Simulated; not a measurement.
Reactions of C$_{2}$H$_{7}$BS (`BCCS`).

Program: an electronic-structure code. Geometries: PBE0-D4/def2-TZVP. ΔE: electronic, gas phase. CCSD(T)/CBS is the MP2 limit (def2-TZVPP, def2-QZVPP) plus CCSD(T) − MP2 in def2-TZVPP, frozen cores. This one scheme is used for every species. DFT in def2-TZVPP. def2 core potentials past Kr. For Br, Se, Te outer-core shells are correlated without core-valence functions, which leaves a few kJ/mol of doubt a bond. Scalar relativity is left out up to krypton. Each species was taken in one conformer, which may not be the lowest. Close contacts that the SMILES don't draw, and that count in the energies: Te···B 2.46 Å in `BC[Te][SiH3]`; S···B 2.15 Å in `CBCS`.

| reaction | PBE0-D4 (kJ/mol) |
| --- | --- |
| `BCCS` + orthosilicic acid → `BO[Si](O)(O)O` + `CCS` | -127 |
| `BCCS` + `[CH3][Al]([NH2])[SiH2]F` → `[BH2][Al]([CH3])[SiH2]F` + `NCCS` | 190 |
| `BCCS` + NH₃ → `NCCS` + BH₃ | 78 |
| `BCCS` + H₂O → `OCS` + `BC` | 44 |
| `BCCS` + `C[Se][SiH2]F` → `B[Se][SiH2]F` + `CCCS` | -102 |
| `BCCS` + H₂O → `BCCO` + H₂S | 34 |
| `BCCS` + `[SiH3][TeH]` → `BC[Te][SiH3]` + CH₃SH | -54 |
| `BCCS` + HBr → `BCCBr` + H₂S | 0 |
| `BCCS` → `CBCS` | -81 |
| `BCCS` + `C=CN[SiH2]Cl` → `BN(C=C)[SiH2]Cl` + `CCS` | -124 |

Problem. Give the CCSD(T)/CBS values in the same order. (Best estimate.)

Solution. The program gave: -130, 200, 77, 51, -103, 38, -57, -4, -71, -131 kJ/mol.

Largest T1 diagnostic: 0.013, for `B[Se][SiH2]F`.

Wall-clock times of runs on species here (2 to 13 atoms): PBE0-D4/def2-TZVPP single point (25 runs), 0.2 to 6.5 s each; PBE0-D4/def2-TZVP vibrational analysis (22 runs), 0.8 s to 4.1 min each. They ran on 2 to 4 threads of various AMD EPYC, Arm Neoverse and Intel Xeon processors (where recorded). Some hosts were shared with other jobs. The program was a development build.
